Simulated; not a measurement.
Values are calculated unless marked as measured or tabulated.
Pa IV, configuration [Rn] 5f2. Code: a radial shooting solver on a logarithmic mesh with Libxc functionals. Model: scalar-relativistic Kohn-Sham, LDA (Slater exchange, Perdew-Wang correlation), spin-polarised, spherical densities, finite nucleus; open shells are filled with parallel spins first (spin-orbit coupling, left out, can overturn this in heavy ions); Fermi nuclear charge, rms radius 5.6995 fm. Some entries of the table are withheld. Estimate them.

orbital,occ.,eigenvalue (hartree),r(max) (bohr),<1/r> (bohr^-1)
1s down,1,-4146.327,0.008298,120.1
1s up,1,-4146.327,0.008298,120.1
2s up,1,-772.8363,0.04917,28.31
2s down,1,-772.8361,0.04917,28.31
2p up,3,-645.3197,0.04185,23.81
2p down,3,-645.3195,0.04185,23.81
3s up,1,-194.9880,0.1391,10.45
3s down,1,-194.9823,0.1391,10.45
3p up,3,-159.4696,0.1415,9.178
3p down,3,-159.4637,0.1415,9.178
3d up,5,-127.9659,0.1155,8.529
3d down,5,-127.9612,0.1155,8.529
4s up,1,-49.88884,0.3098,4.558
4s down,1,-49.88448,0.3098,4.557
4p up,3,-38.27130,0.3306,4.021
4p down,3,-38.26731,0.3306,4.021
4d up,5,-26.35936,0.3338,3.632
4d down,5,-26.35503,0.3338,3.633
4f up,7,-13.65905,0.2904,3.287
4f down,7,-13.65289,0.2904,3.287
5s up,1,-11.64646,0.6461,2.047
5s down,1,-11.62571,0.6458,2.049
5p up,3,-8.07000,0.7178,1.767
5p down,3,-8.04286,0.7173,1.770
5d up,5,-4.26116,0.8159,(1)
5d down,5,-4.22670,0.8149,(2)
6s up,1,-2.52105,1.380,(3)
6s down,1,-2.48226,1.381,(4)
6p up,3,-1.64899,1.641,0.7089
6p down,3,-1.61724,1.645,0.7045
5f up,2,-0.91753,1.109,(5)
5f down,0,-0.88066,1.108,(6)

Answer. 
(1) 5d up <1/r> (bohr^-1): 1.457
(2) 5d down <1/r> (bohr^-1): 1.459
(3) 6s up <1/r> (bohr^-1): 0.8772
(4) 6s down <1/r> (bohr^-1): 0.8747
(5) 5f up <1/r> (bohr^-1): 0.8936
(6) 5f down <1/r> (bohr^-1): 0.8878

Run time: the calculation behind this took 0.4 s on one thread (processor not recorded).
